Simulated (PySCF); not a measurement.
Species: C3H2FN3.
Bonds: F1–C2, C2–C3 (aromatic), C3–N4 (aromatic), N4–C5 (aromatic), C5–N6 (aromatic), N6–N7 (aromatic), C2–N7 (aromatic). Hydrogens: H8 on C3; H9 on C5.

A calculation gives these core lines: C 1s: 293.04 (area 1), 293.09 (area 1), 294.84 (area 1) eV; N 1s: 406.37 (area 1), 406.61 (area 1), 406.84 (area 1) eV; F 1s: 694.12 eV.

Method: delta-SCF UKS SCAN, pcX-2 on the ionised atom, pcseg-1 elsewhere, spin-free X2C (PySCF 2.14.0). Isolated species at its GFN2-xTB geometry, gas phase.

(1) Which nitrogen gives which N 1s line?

Results:

(1) 406.37 eV: N4 (pyridine-type nitrogen); 406.61 eV: N6 (pyridine-type nitrogen); 406.84 eV: N7 (pyridine-type nitrogen). The listed N 1s values span 0.47 eV, from N4 (bonded to 2 C (aromatic in the SMILES)) to N7 (bonded to N (aromatic in the SMILES) and C (aromatic in the SMILES)). The widest gap between neighbouring values is 0.24 eV, between 406.37 and 406.61 eV. Summing the Pauling electronegativity differences to the bonded atoms, each weighted by its formal bond order, gives -1.47 for the lowest site and -0.74 for the highest; no listed site has a larger sum than the highest.

Bonded neighbours of each site: F1: C; C2: F, N (aromatic in the SMILES) and C (aromatic in the SMILES); C3: N (aromatic in the SMILES), C (aromatic in the SMILES) and H; N4: 2 C (aromatic in the SMILES); C5: 2 N (aromatic in the SMILES) and H; N6: N (aromatic in the SMILES) and C (aromatic in the SMILES); N7: N (aromatic in the SMILES) and C (aromatic in the SMILES).

**Question.** Which photon energy gives electrons from C 1s of C2 a kinetic energy of 20 eV, and what is their de Broglie wavelength?

**Answer.** hν = 294.84 + 20 = 314.84 eV, recoil neglected; λ = 12.264 Å/√(E/eV) = 2.74 Å.

On one thread, Arm Neoverse V2 (aarch64), on a shared host, this took 46 s wall and 0.59 GiB of memory at its peak.
